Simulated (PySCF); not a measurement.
HLi, charge +1, doublet, at an unrelaxed geometry whose bond is much shorter than the equilibrium bond of either LiH or its cation (a state made from the parent by changing its charge; the spin is typed, not shown lowest).

PySCF was given this input:
```python
from pyscf import gto, scf, dft

mol = gto.Mole()
mol.atom = '''
    Li    0.382700    0.116100   -0.559600
    H    -0.382700   -0.116100    0.559600
'''
mol.basis = 'def2-sv(p)'
mol.charge = 1
mol.spin = 1
mol.verbose = 4
mol.build()

mf = dft.UKS(mol)
mf.xc = 'pbe'
mf.kernel()
```

Problem. What is the computed <S^2> (PBE/def2-SV(P) run with PySCF)?

Solution. 0.750

Problem. What number of basis functions does PBE/def2-SV(P) give?

Solution. 11

Problem. What is the computed total energy (PBE/def2-SV(P))?

Solution. -7.7237 Eh

Problem. What HOMO energy does PBE/def2-SV(P) give?

Solution. -16.72 eV

These values belong to the state on which the SCF converged, which isn't shown to be the lowest.
